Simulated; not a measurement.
AlGaH₈Si₂, SMILES `[AlH2][SiH2][SiH2][GaH2]`. Charge 0, multiplicity 1.

```xyz
12

Al   -2.258    0.177   -1.943
Si   -0.223    0.853   -0.783
Si    0.241   -0.844    0.782
Ga    2.236   -0.181    1.936
H    -3.678    0.584   -1.361
H    -2.168   -0.771   -3.214
H    -0.353    2.133   -0.026
H     0.969    0.976   -1.672
H     0.385   -2.127    0.034
H    -0.945   -0.977    1.677
H     3.648   -0.561    1.361
H     2.146    0.739    3.207
```

Question: What are the harmonic wavenumbers in cm⁻¹ at PBE0-D4/def2-TZVP (finite differences of forces, unscaled)? (Best estimate.)

Answer: the program gave: 24, 45, 68, 90, 104, 294, 309, 334, 373, 383, 427, 497, 506, 566, 594, 605, 693, 706, 752, 775, 912, 925, 1910, 1924, 1953, 1961, 2184, 2187, 2191, 2201.

Question: Is this a minimum?

Answer: Yes, all 30 modes are real.

Question: Give the ideal-gas thermochemistry at 298.15 K and 1 bar (rigid rotor, harmonic oscillator; point group Cs, symmetry number 1).

Answer: Zero-point energy 158.5 kJ/mol; H(298) − E = 188.4 kJ/mol; entropy 435.7 J/(mol·K), of which translation 172.2, rotation 122.6, vibration 140.9; G(298) − E = 58.5 kJ/mol. Modes under 100 cm⁻¹ are hindered rotations or soft bends, so the harmonic entropy is rough.

Wall-clock times of runs on this molecule (12 atoms): PBE0-D4/def2-TZVP relaxation, 3.2 min; PBE0-D4/def2-TZVP vibrational analysis, 3.9 min. They ran on 4 threads of Arm Neoverse V1. The hosts were shared with other jobs. The program was a development build.
